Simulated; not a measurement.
CH5AlOSi, SMILES `[AlH2][CH]1O[SiH2]1`. The species carries charge 0 and has multiplicity 1.

| atom | x (Å) | y (Å) | z (Å) |
| --- | --- | --- | --- |
| Al1 | 0.811 | -1.360 | -0.769 |
| C2 | 0.511 | 0.476 | -0.236 |
| O3 | 0.593 | 0.834 | 1.217 |
| Si4 | -0.986 | 0.878 | 0.732 |
| H5 | 0.764 | -2.502 | 0.328 |
| H6 | 0.976 | -1.674 | -2.317 |
| H7 | 0.839 | 1.309 | -0.864 |
| H8 | -1.881 | -0.169 | 1.270 |
| H9 | -1.627 | 2.207 | 0.639 |

**Question.** Give the diagnostics of a CCSD(T)/def2-TZVPP run (frozen core). (Estimate.)

**Answer.** The program gave: T1 = 0.0145, largest single amplitude 0.026, largest double 0.026, (T) share of the correlation energy 4.0 %, 10 CCSD cycles. The RHF solution is stable towards an unrestricted one. T1 lies under the customary mark of 0.02 for closed shells.
